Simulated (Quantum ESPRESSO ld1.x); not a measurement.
Excited configurations of neutral uranium: one electron is placed in a higher orbital outside [Rn] 5f3 7s2. The ground configuration is [Rn] 5f3 6d1 7s2. Calculated with ld1.x of Quantum ESPRESSO 7.5: scalar-relativistic Kohn-Sham, LDA (Slater exchange, Perdew-Wang correlation), spin-polarised, spherical densities, point nucleus; open shells are filled with parallel spins first. Excitation = E - E(ground); binding = E(ion) - E, where the ion is the core of charge +1; n* = 1/sqrt(2 binding) in atomic units, and the quantum defect is n - n*.

| outer orbital | excitation (eV) | binding (eV) | n* | quantum defect | <r> (bohr) |
|---|---|---|---|---|---|
| 6f | 4.902 | 0.966 | 3.752 | 2.248 | 15.96 |
| 7p | 1.841 | 4.028 | 1.838 | 5.162 | 5.432 |
| 7d | 4.271 | 1.598 | 2.918 | 4.082 | 10.74 |
| 7f | 5.187 | 0.682 | 4.468 | 2.532 | 26.98 |

The Delta-SCF ionisation energy is 5.869 eV (NIST Atomic Spectra Database: 6.194 eV, measured). Self-interaction in the functional shifts the binding energies and quantum defects, so they are the method's values and not measured ones. Open shells are spherical and high-spin; term and fine-structure splittings are not resolved. Spin-orbit splitting is averaged out at the scalar-relativistic level.

Beside tabulated values, note that scalar-relativistic runs lack spin-orbit coupling.

Timing: 6 timed runs behind this took 1.7 to 2.2 s of wall time each (median 2 s), on one thread (processor not recorded).
